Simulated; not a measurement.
Results of a calculation; reference values are marked as such.
Problem. Coulomb parameter of the 6d shell of the seaborgium ion Sg2+ in the model configuration [Rn] 5f14 6d3 7s1, as a second difference U = [E(n + 0.25) + E(n - 0.25) - 2 E(n)] / (0.25)^2 with all orbitals relaxed. "Bare": the charge of the atom changes with n. "Screened": the 7s shell takes up the change at fixed total charge, which measures U(6d,6d) + U(7s,7s) - 2 U(6d,7s). Code: a radial shooting solver on a logarithmic mesh with Libxc functionals. Model: scalar-relativistic Kohn-Sham, BLYP, spin-unpolarised, spherical densities, point nucleus. Estimate both.

Solution. U(bare) = 9.859 eV, U(screened by 7s) = 0.401 eV, against the Slater integral F0(6d,6d) = 11.900 eV with frozen orbitals.

Time and hardware: 5 timed runs behind this needed 0.21 s of wall time each, on one thread (processor not recorded).
